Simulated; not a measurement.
Reactions of FGeH₆NO₂Si, SMILES `[OH][GeH2][NH][SiH](O)F`.

Calculated with an electronic-structure code (gas phase, PBE0-D4/def2-TZVP geometries, no zero-point term in ΔE). CBS: MP2 limit from def2 TZ/QZ plus the TZ coupled-cluster correction, frozen cores. This one scheme is used for every species, atoms too. Functionals use def2-TZVPP. Open shells (•) are unrestricted, without spin–orbit coupling. Spin–orbit coupling would lower the free atoms: a little for F, O, Si; clearly for Ge. For Br, Ge outer-core shells are correlated without core-valence functions, so the limit isn't a true one: a few kJ/mol of doubt a bond, and 10 to 20 or more in all where bonds break to atoms. Scalar relativity is left out up to krypton. Each species was taken in one conformer, which may not be the lowest.

```
                                                                                                         reaction  ωB97X-V (kJ/mol)  B2PLYP (kJ/mol)
                                                    `[OH][GeH2][NH][SiH](O)F` → F• + Ge• + 6 H• + N• + 2 O• + Si•              4376             4301
                                    `[OH][GeH2][NH][SiH](O)F` + `[SiH3]S` → `[OH][GeH2][SH]` + `O[SiH](F)N[SiH3]`               -16              -20
                          `[OH][GeH2][NH][SiH](O)F` + `[GeH3][GeH3]` → `[OH][GeH2][GeH3]` + `O[SiH](F)[NH][GeH3]`                35               34
                                `[OH][GeH2][NH][SiH](O)F` + `CC(O)F` → `O[C@@H](F)[Si@H](O)F` + `C[NH][GeH2][OH]`               182              184
                                                `[OH][GeH2][NH][SiH](O)F` + H₂S → `[OH][GeH2][SH]` + `N[SiH](O)F`               -19              -23
                      `[OH][GeH2][NH][SiH](O)F` + `[SiH3][SiH2]Br` → `O[SiH](F)[SiH2]Br` + `[OH][GeH2][NH][SiH3]`                51               50
                        `[OH][GeH2][NH][SiH](O)F` + `[SiH3]N[SiH3]` → `O[SiH](F)N[SiH3]` + `[OH][GeH2][NH][SiH3]`                 9                8
                                  `[OH][GeH2][NH][SiH](O)F` + `CN[SiH3]` → `C[NH][GeH2][OH]` + `O[SiH](F)N[SiH3]`                12               10
`[OH][GeH2][NH][SiH](O)F` + `[OH][GeH2][CH2][SiH](O)Cl` → `[OH][GeH2][CH2][SiH](O)F` + `[OH][GeH2][NH][SiH](O)Cl`                -3               -2
```

(1) Give the CCSD(T)/CBS values in the same order. (An estimate is asked.)

Largest T1 diagnostic: 0.012, for `O[C@@H](F)[Si@H](O)F`.

Results:

(1) Computed: 4388, -15, 37, 189, -17, 52, 9, 10, -2 kJ/mol.

Wall times of runs on species here (3 to 13 atoms): PBE0-D4/def2-TZVPP single point (20 runs), 0.25 to 10 s each on 2 to 4 threads, plus one NVIDIA H100 GPU for 4 of the runs; wB97X-V/def2-TZVPP single point (20 runs), 0.45 to 18 s each on 2 to 4 threads, plus one NVIDIA H100 GPU for 4 of the runs; PBE0-D4/def2-TZVP relaxation (20 runs), 0.6 s to 2.2 min each on 2 to 4 threads, plus one NVIDIA H100 GPU for 5 of the runs; PBE0-D4/def2-TZVP vibrational analysis (13 runs), 2.9 s to 3.9 min each on 2 to 4 threads, plus one NVIDIA H100 GPU for one of the runs. They ran on various AMD EPYC, Arm Neoverse and Intel Xeon processors (where recorded). Some hosts and some GPUs were shared, so the times are rough. The program was a development build.
